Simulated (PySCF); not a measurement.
C$_{3}$H$_{5}$, charge +1, singlet, at a GFN2-xTB geometry (a state made from the parent by changing its charge).

PySCF was given this input:
```python
from pyscf import gto, scf, dft

mol = gto.M(
    atom='''
C     1.336129   -0.092152    0.221863
C     0.099879   -0.009143    0.014878
C    -1.262775    0.073359   -0.214532
H     1.854680   -1.016558    0.466143
H     2.036229    0.737933    0.185093
H    -1.530361    1.143100   -0.232906
H    -1.560382   -0.358419   -1.174212
H    -1.839570   -0.338437    0.622630
''',
    basis='6-31g**',
    charge=1,
    spin=0,
    verbose=4,
)

mf = dft.RKS(mol)
mf.xc = 'blyp'
mf.kernel()
```

Q: What does this run give for the total energy, nuclear repulsion energy, Mulliken (on the basis functions themselves) charges in atom order, number of basis functions, HOMO energy, HOMO-LUMO gap?

A: 
| Property | Value |
|---|---|
| total energy | -116.8978 Eh |
| nuclear repulsion energy | 65.2352 Eh |
| Mulliken (on the basis functions themselves) charges in atom order | C1 -0.36, C2 0.50, C3 -0.44, H4 0.27, H5 0.27, H6 0.26, H7 0.24, H8 0.25 |
| number of basis functions | 67 |
| HOMO energy | -13.54 eV |
| HOMO-LUMO gap | 3.22 eV |
